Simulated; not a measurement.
La4+, 53 electrons, occupied as [Kr] 4d10 5s2 5p5.

Calculated with a radial shooting solver on a logarithmic mesh with Libxc functionals: scalar-relativistic Kohn-Sham, revPBE, spin-polarised, spherical densities, finite nucleus; open shells are filled with parallel spins first (spin-orbit coupling, left out, can overturn this in heavy ions); Fermi nuclear charge, rms radius 4.855 fm.

Energy parts (eV):
total: -231024.97
kinetic: 244358.27
electron-nucleus: -557070.80
Hartree: 87190.88
exchange-correlation: -5503.32

Orbitals (lengths in bohr, moments of r in powers of bohr; <r^-3> diverges for s and p1/2):
[
 {"orbital": "1s up", "occ.": "1", "eigenvalue (eV)": "-38788.17", "<r^-3>": "-", "<r>": "0.02507", "<r^4>": "1.918e-06", "<r^2>": "0.0008537"},
 {"orbital": "1s down", "occ.": "1", "eigenvalue (eV)": "-38788.10", "<r^-3>": "-", "<r>": "0.02507", "<r^4>": "1.918e-06", "<r^2>": "0.0008537"},
 {"orbital": "2s up", "occ.": "1", "eigenvalue (eV)": "-6207.144", "<r^-3>": "-", "<r>": "0.1074", "<r^4>": "0.0003186", "<r^2>": "0.01362"},
 {"orbital": "2s down", "occ.": "1", "eigenvalue (eV)": "-6207.110", "<r^-3>": "-", "<r>": "0.1074", "<r^4>": "0.0003186", "<r^2>": "0.01362"},
 {"orbital": "2p up", "occ.": "3", "eigenvalue (eV)": "-5567.099", "<r^-3>": "7486", "<r>": "0.09425", "<r^4>": "0.0002326", "<r^2>": "0.01084"},
 {"orbital": "2p down", "occ.": "3", "eigenvalue (eV)": "-5567.041", "<r^-3>": "7486", "<r>": "0.09425", "<r^4>": "0.0002326", "<r^2>": "0.01084"},
 {"orbital": "3s up", "occ.": "1", "eigenvalue (eV)": "-1357.691", "<r^-3>": "-", "<r>": "0.2851", "<r^4>": "0.01307", "<r^2>": "0.09289"},
 {"orbital": "3s down", "occ.": "1", "eigenvalue (eV)": "-1357.635", "<r^-3>": "-", "<r>": "0.2851", "<r^4>": "0.01306", "<r^2>": "0.09288"},
 {"orbital": "3p up", "occ.": "3", "eigenvalue (eV)": "-1153.294", "<r^-3>": "1486", "<r>": "0.2831", "<r^4>": "0.01366", "<r^2>": "0.09293"},
 {"orbital": "3p down", "occ.": "3", "eigenvalue (eV)": "-1153.229", "<r^-3>": "1486", "<r>": "0.2831", "<r^4>": "0.01366", "<r^2>": "0.09292"},
 {"orbital": "3d up", "occ.": "5", "eigenvalue (eV)": "-859.7393", "<r^-3>": "203.9", "<r>": "0.2599", "<r^4>": "0.01145", "<r^2>": "0.07968"},
 {"orbital": "3d down", "occ.": "5", "eigenvalue (eV)": "-859.6766", "<r^-3>": "203.9", "<r>": "0.2599", "<r^4>": "0.01145", "<r^2>": "0.07967"},
 {"orbital": "4s up", "occ.": "1", "eigenvalue (eV)": "-304.3417", "<r^-3>": "-", "<r>": "0.6538", "<r^4>": "0.3377", "<r^2>": "0.4821"},
 {"orbital": "4s down", "occ.": "1", "eigenvalue (eV)": "-304.2204", "<r^-3>": "-", "<r>": "0.6538", "<r^4>": "0.3374", "<r^2>": "0.4820"},
 {"orbital": "4p up", "occ.": "3", "eigenvalue (eV)": "-237.8323", "<r^-3>": "317.2", "<r>": "0.6925", "<r^4>": "0.4436", "<r^2>": "0.5449"},
 {"orbital": "4p down", "occ.": "3", "eigenvalue (eV)": "-237.7097", "<r^-3>": "317.1", "<r>": "0.6923", "<r^4>": "0.4427", "<r^2>": "0.5446"},
 {"orbital": "4d up", "occ.": "5", "eigenvalue (eV)": "-141.5650", "<r^-3>": "35.65", "<r>": "0.7659", "<r^4>": "0.7498", "<r^2>": "0.6797"},
 {"orbital": "4d down", "occ.": "5", "eigenvalue (eV)": "-141.4020", "<r^-3>": "35.70", "<r>": "0.7650", "<r^4>": "0.7442", "<r^2>": "0.6778"},
 {"orbital": "4f up", "occ.": "0", "eigenvalue (eV)": "-41.2068", "<r^-3>": "3.987", "<r>": "1.070", "<r^4>": "4.636", "<r^2>": "1.439"},
 {"orbital": "4f down", "occ.": "0", "eigenvalue (eV)": "-40.7836", "<r^-3>": "4.044", "<r>": "1.061", "<r^4>": "4.509", "<r^2>": "1.415"},
 {"orbital": "5s up", "occ.": "1", "eigenvalue (eV)": "-74.9423", "<r^-3>": "-", "<r>": "1.515", "<r^4>": "9.382", "<r^2>": "2.565"},
 {"orbital": "5s down", "occ.": "1", "eigenvalue (eV)": "-74.0047", "<r^-3>": "-", "<r>": "1.514", "<r^4>": "9.401", "<r^2>": "2.563"},
 {"orbital": "5p up", "occ.": "3", "eigenvalue (eV)": "-57.4413", "<r^-3>": "52.50", "<r>": "1.705", "<r^4>": "15.38", "<r^2>": "3.256"},
 {"orbital": "5p down", "occ.": "2", "eigenvalue (eV)": "-56.4790", "<r^-3>": "52.52", "<r>": "1.708", "<r^4>": "15.60", "<r^2>": "3.272"},
 {"orbital": "6s up", "occ.": "0", "eigenvalue (eV)": "-28.7162", "<r^-3>": "-", "<r>": "3.186", "<r^4>": "172.7", "<r^2>": "11.25"},
 {"orbital": "6s down", "occ.": "0", "eigenvalue (eV)": "-28.4105", "<r^-3>": "-", "<r>": "3.202", "<r^4>": "176.2", "<r^2>": "11.36"}
]

The highest occupied level is 5p down at -56.479 eV. Spin moment in Bohr magnetons: 1. The spin density at the nucleus is -1.102 e/bohr^3 (1s -0.380, 2s 0.093, 3s 0.076, 4s 0.324, 5s -1.215). The density falls to 0.001 e/bohr^3 at r = 3.35 bohr.

The run behind this took 0.29 s on one thread (processor not recorded).
